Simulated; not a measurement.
Harmonic frequencies (cm⁻¹) at PBE0-D4/def2-TZVP from the program: 90, 108, 138, 190, 253, 269, 309, 439, 510, 524, 579, 800, 850, 902, 931, 935, 971, 2230, 2244, 2246, 3903.

Each molecule was computed in one conformer, which needn't be the lowest.

(1) Which molecule is it?
A. `O[SiH](Cl)[SiH2]F`
B. `F[SiH](Cl)O[SiH3]`
C. `O[SiH](F)[SiH2]Cl`
D. `O[Si](F)([SiH3])Cl`

Answers

(1) D.

Wall times of runs on species here: PBE0-D4/def2-TZVP vibrational analysis (4 runs), 81 s to 1.8 min each. They ran on 4 threads of Arm Neoverse V2 or Intel Xeon Platinum 8488C (where recorded). Some shared hosts; development build.
